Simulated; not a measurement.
All-electron atom: Es I in [Rn] 5f11 7s2 (the NIST ground configuration). All-electron calculation, scalar-relativistic Kohn-Sham, PBE, spin-polarised, spherical densities, finite nucleus; open shells are filled with parallel spins first (spin-orbit coupling, left out, can overturn this in heavy ions); Fermi nuclear charge, rms radius 5.85 fm (estimated from 0.836 A^(1/3) + 0.57 fm). Program: a radial shooting solver on a logarithmic mesh with Libxc functionals.

X-ray form factor f0, the Fourier transform of the density (f0(0) = 99):

sin(theta)/lambda (1/angstrom)  f0 (electrons)
0.05                                    97.460
0.1                                     93.768
0.15                                    89.240
0.2                                     84.448
0.25                                    79.624
0.3                                     74.958
0.4                                     66.597
0.5                                     59.712
0.6                                     54.053
0.8                                     45.260
1                                       38.717
1.25                                    32.471
1.5                                     27.445
2                                       19.889

Timing: the calculation behind this took 0.58 s (wall time) on one thread (processor not recorded).
